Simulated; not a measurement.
Saddle point of CH$_{6}$ClMgN, closed shell (CH₄ClMgN ([CH3][NH][Mg][Cl]) + H₂ → CH₅N ([CH3][NH2]) + MgHCl ([MgH][Cl]) (still joined by a long Mg–N bond); bonds formed: Mg1–H6, N2–H5; bonds broken: H5–H6; bonds weakened to dative contacts: Mg1–N2), PBE0-D4/def2-TZVP structure:

```json
{"atom": "Mg1", "x (Å)": "-1.5422", "y (Å)": "0.6673", "z (Å)": "-0.2084"}
{"atom": "N2", "x (Å)": "0.4262", "y (Å)": "0.4310", "z (Å)": "-0.2153"}
{"atom": "C3", "x (Å)": "1.0595", "y (Å)": "-0.8769", "z (Å)": "-0.1749"}
{"atom": "Cl4", "x (Å)": "-3.5351", "y (Å)": "0.8068", "z (Å)": "-1.1061"}
{"atom": "H5", "x (Å)": "-0.1949", "y (Å)": "0.7446", "z (Å)": "1.0869"}
{"atom": "H6", "x (Å)": "-0.9553", "y (Å)": "0.8544", "z (Å)": "1.6440"}
{"atom": "H7", "x (Å)": "1.0714", "y (Å)": "1.1214", "z (Å)": "-0.5794"}
{"atom": "H8", "x (Å)": "0.4475", "y (Å)": "-1.5649", "z (Å)": "0.4227"}
{"atom": "H9", "x (Å)": "2.0488", "y (Å)": "-0.8483", "z (Å)": "0.2947"}
{"atom": "H10", "x (Å)": "1.1741", "y (Å)": "-1.3353", "z (Å)": "-1.1643"}
```

Energies are electronic, without zero-point energy. Barriers and step energies count from the start structure reached by relaxing down the imaginary mode; all methods use the PBE0-D4 structures, on which another method's saddle can fall below an end. Program: an electronic-structure code. Basis: def2-TZVPP, with def2-QZVPP for the basis limit. Cores are frozen in the correlated methods. The outer core shell of Li, Na, Mg and K is correlated. The def2 sets are not built for correlating such inner shells, so the correlated values are less sure here. B3LYP uses VWN-RPA correlation. Extrapolation: Hartree–Fock as exp(−7.88 √X), correlation as X^−2.97.

```
      method  barrier (kcal/mol)  step energy (kcal/mol)
       SPW92                2.97                  -19.07
      PBE-D4                7.49                  -17.03
     BLYP-D4                9.90                  -16.04
   r2SCAN-D4                8.68                  -17.36
      B97M-V                8.60                  -23.32
     PBE0-D4                9.31                  -19.11
    B3LYP-D4               11.13                  -17.85
  r2SCAN0-D4               10.27                  -18.88
    BHLYP-D4               13.43                  -20.27
CAM-B3LYP-D4               11.72                  -19.04
     wB97X-V                   ?                  -19.22
     wB97M-V               12.78                  -18.74
      B2PLYP                   ?                  -16.79
    PBE-QIDH               11.49                  -18.58
  RPA on PBE               12.82                  -17.92
          HF                   ?                  -22.96
         MP2               13.12                  -15.50
        CCSD               14.16                  -18.61
     CCSD(T)               13.14                  -17.76
```

Q: Fill in the withheld barriers. (To be estimated.)

A: Computed: HF 19.16; wB97X-V 12.58; B2PLYP 12.25 kcal/mol. Each is the energy of the saddle less that of the start structure, by the same method.

For comparison, the barrier by CCSD(T) at an estimated basis limit (MP2 extrapolated from triple and quadruple zeta, plus CCSD(T) − MP2 in triple zeta) is 13.05 kcal/mol.

T1 diagnostic: at most 0.010.

Labels in which every atom is bracketed show which atoms are joined, not bond orders.

For scale, one of the runs: CCSD(T)/def2-TZVPP, 220 basis functions, launched by `dft run in.yaml --threads 4 --pin off --events-out ev --progress --plain --max-ram 9574MiB`. Hardware: 4 CPU threads of an Arm Neoverse V1, shared host. Wall time 100 s; peak host memory 3.6 GiB.
